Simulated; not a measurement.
Reactions of CH$_{6}$ClNOSi (`CO[SiH](N)Cl`).

Program: an electronic-structure code. Geometries: PBE0-D4/def2-TZVP. ΔE: electronic, gas phase. CCSD(T)/CBS adds triple-zeta CCSD(T) − MP2 to the extrapolated MP2 energy (def2 sets, frozen cores). This one scheme is used for every species. DFT in def2-TZVPP. B3LYP here is the variant with VWN-RPA as its local correlation; programs differ in this. def2 core potentials past Kr. For Ge, Sn outer-core shells are correlated without core-valence functions, which leaves a few kJ/mol of doubt a bond. Scalar relativity is left out up to krypton. Each species was taken in one conformer, which may not be the lowest.

```csv
reaction,CCSD(T)/CBS(def2) (kJ/mol)
`CO[SiH](N)Cl` + `O[SiH](Cl)[GeH3]` → `CO[Si@H](Cl)[Si@H](O)Cl` + `[NH2][GeH3]`,93
`CO[SiH](N)Cl` + `C[CH2][Sn][OH]` → `CC[SiH](Cl)OC` + `[NH2][Sn][OH]`,?
`CO[SiH](N)Cl` + H₂S → `N[SiH](S)Cl` + CH₃OH,47
`CO[SiH](N)Cl` + `C[SiH2]S[SiH2]Cl` → `C[SiH](C)S[SiH2]Cl` + `N[SiH](O)Cl`,-112
`CO[SiH](N)Cl` + H–F → `N[SiH](F)Cl` + CH₃OH,-37
`CO[SiH](N)Cl` + `N[SiH](O)O` → `N[Si@H](Cl)O[Si@@H](N)O` + CH₃OH,-19
`CO[SiH](N)Cl` + `C#C` → `C#C[SiH](Cl)OC` + NH₃,24
`CO[SiH](N)Cl` + `C[SiH2]N` → `N[SiH2][SiH](N)Cl` + `COC`,?
`CO[SiH](N)Cl` + `C#CC(=C)O` → `C#C[SiH](Cl)OC` + `C=C(N)O`,45
`CO[SiH](N)Cl` + CH₃OH → `CO[SiH](Cl)OC` + NH₃,?
```

Fill in the missing values. (An estimate is asked.)

Computed: `CO[SiH](N)Cl` + `C[CH2][Sn][OH]` → `CC[SiH](Cl)OC` + `[NH2][Sn][OH]`: -15.6 kJ/mol; `CO[SiH](N)Cl` + `C[SiH2]N` → `N[SiH2][SiH](N)Cl` + `COC`: +201.1 kJ/mol; `CO[SiH](N)Cl` + CH₃OH → `CO[SiH](Cl)OC` + NH₃: -46.0 kJ/mol.

Largest T1 diagnostic: 0.017, for `[NH2][Sn][OH]`.

Wall times of runs on species here (2 to 15 atoms): PBE0-D4/def2-TZVPP single point (26 runs), 0.15 to 38 s each on 2 to 4 threads, plus one NVIDIA H100 GPU for 6 of the runs; PBE0-D4/def2-TZVP vibrational analysis (19 runs), 1.2 s to 2.8 min each on 2 to 4 threads, plus one NVIDIA H100 GPU for one of the runs. They ran on various AMD EPYC, Arm Neoverse and Intel Xeon processors (where recorded). Some hosts and some GPUs were shared, so the times are rough. The program was a development build.
